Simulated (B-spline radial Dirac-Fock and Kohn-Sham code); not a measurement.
## The N5-O23O23 Auger spectrum of Pa⁵⁺

System: the Pa⁵⁺ ion, configuration [Xe] 4f14 5d10 6s2 6p6, inside a Watson sphere of charge -5 and radius 3 Å (a model of the Madelung potential; inside it an electron's potential energy is raised by 24.0 eV).

These are calculated numbers from a radial atomic solver; the model is Dirac-Fock (average of configuration) total-energy differences with a finite nucleus, the Breit interaction including its frequency dependence, and self-energy and vacuum-polarisation corrections. The two-hole levels come from diagonalising the Coulomb interaction among the jj configurations; intensities are independent-particle Coulomb rates. Kinetic energies are from the vacuum level. Correlation and solid-state effects are left out.

```
kinetic energy (eV)  J  leading jj holes (weight)  leading LS term (weight)  intensity (%)
              150.3  0                O2O2 (1.00)                ³P0 (0.62)            5.1
              202.6  2                O2O3 (1.00)                ¹D2 (0.70)           72.0
              205.4  1                O2O3 (1.00)                ³P1 (1.00)            1.8
              250.2  0                O3O3 (1.00)                ¹S0 (0.62)            0.8
              255.4  2                O3O3 (1.00)                ³P2 (0.70)           20.2
```

The strongest line, by its leading LS label ¹D2, lies at 202.6 eV. The mean weight of the leading component is 1.00 in jj and 0.73 in LS coupling, so jj labels describe these levels better.
